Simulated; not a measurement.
Consider the substitution at a C–N bond: `NC(S)N[SiH3]` + `BO` → `BOC(N)S` + `N[SiH3]`.

Computed with an electronic-structure code on PBE0-D4/def2-TZVP structures; ΔE is electronic, products minus reactants. CBS: MP2 limit from def2 TZ/QZ plus the TZ coupled-cluster correction, frozen cores. This one scheme is used for every species. Functionals use def2-TZVPP. B3LYP here is the variant with VWN-RPA as its local correlation; programs differ in this. Each species was taken in one conformer, which may not be the lowest.

(1) Is it downhill or uphill in electronic energy at CCSD(T)/CBS, and by how much? (Estimate.)

(2) What do these levels give: r2SCAN-D4, PBE0-D4, PBE0, B3LYP, HF/def2-TZVPP, SCS-MP2/def2-QZVPP? (Estimate.)

Largest T1 diagnostic among the species: 0.014.

Answers

(1) The calculation gave: Uphill: ΔE = +0.12 eV.

(2) The program gave: r2SCAN-D4 0.09, PBE0-D4 0.13, PBE0 0.09, B3LYP 0.04, HF/def2-TZVPP 0.02, SCS-MP2/def2-QZVPP 0.12 eV.

In def2-TZVPP, CCSD(T) changes the Hartree–Fock value by +0.09 eV (the triples alone add +0.01 eV) and MP2 changes it by +0.13 eV. The D4 term adds +0.06 eV with B3LYP and +0.04 eV with PBE0; it sums over pairs of atoms, weighted by their polarisabilities, and B3LYP, whose exchange is more repulsive, gets the larger term.

Wall-clock times of runs on species here (5 to 13 atoms): PBE0-D4/def2-TZVPP single point (4 runs), 0.6 to 4.6 s each; CCSD(T)/def2-TZVPP single point (4 runs), 2.5 s to 5 min each. They ran on 2 to 4 threads of Arm Neoverse V1 or Arm Neoverse V2 (where recorded). Some hosts were shared with other jobs. The program was a development build.
